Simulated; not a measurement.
Ligand-field states of mer-FeBr3(NCMe)3 (C₆H₉Br₃FeN₃) at its PBE-D4/def2-SVP geometry (relaxed as a doublet).

```xyz
22

Fe   -0.7998   -0.2395    0.1369
Br   -0.9028   -0.3923   -2.2817
Br   -0.2790    0.0388    2.4877
Br   -3.0500   -0.9144    0.4904
N     1.0341    0.3100   -0.1582
C     2.1364    0.6400   -0.3464
C     3.5058    1.0503   -0.5925
H     3.7018    1.0980   -1.6829
H     4.2128    0.3286   -0.1360
H     3.6942    2.0507   -0.1534
N    -1.4080    1.5147    0.0570
C    -1.8580    2.5900    0.0168
C    -2.4672    3.9062   -0.0256
H    -3.5659    3.8131    0.0998
H    -2.2668    4.3993   -0.9982
H    -2.0748    4.5452    0.7911
N    -0.3162   -2.0311    0.2366
C    -0.0829   -3.1714    0.3119
C     0.1548   -4.5990    0.4152
H    -0.8103   -5.1292    0.5519
H     0.8042   -4.8247    1.2851
H     0.6378   -4.9836   -0.5056
```

CASSCF(5,5) on the Fe 3d shell in def2-SVP, averaged with equal weights over 1 sextet and 12 quartets and 9 doublets, then SC-NEVPT2; no spin–orbit coupling. The space holds no ligand orbitals and no second d shell, so covalent complexes are described poorly. NEVPT2 shifts the excited states by 0.4 to 2.0 eV; shifts past about 1.5 eV mark a space that is too small, and such energies aren't to be trusted.

Problem. Estimate the states' energies above the lowest.

Solution. 
| state | CASSCF (eV) | NEVPT2 (eV) |
| --- | --- | --- |
| sextet 1 | 0.00 | 0.00 |
| quartet 1 | 1.83 | 0.81 |
| quartet 2 | 1.98 | 0.93 |
| quartet 3 | 2.39 | 1.25 |
| quartet 4 | 2.90 | 1.94 |
| quartet 5 | 2.97 | 1.70 |
| quartet 6 | 3.01 | 1.85 |
| quartet 7 | 3.72 | 3.32 |
| quartet 8 | 3.80 | 3.42 |
| quartet 9 | 3.85 | 3.50 |
| quartet 10 | 4.48 | 3.88 |
| quartet 11 | 4.49 | 3.96 |
| quartet 12 | 4.49 | 3.90 |
| doublet 1 | 2.23 | 0.18 |
| doublet 2 | 2.37 | 0.41 |
| doublet 3 | 2.47 | 0.55 |
| doublet 4 | 3.58 | 2.48 |
| doublet 5 | 3.76 | 2.65 |
| doublet 6 | 3.78 | 2.66 |
| doublet 7 | 4.01 | 2.91 |
| doublet 8 | 4.16 | 3.03 |
| doublet 9 | 4.18 | 3.04 |
The lowest NEVPT2 state is a sextet. Run time 6.3 min (2 threads of AMD EPYC 7R13 on a shared host and a share (18 GiB) of an NVIDIA H100 80GB HBM3), peak host memory 2.5 GiB.
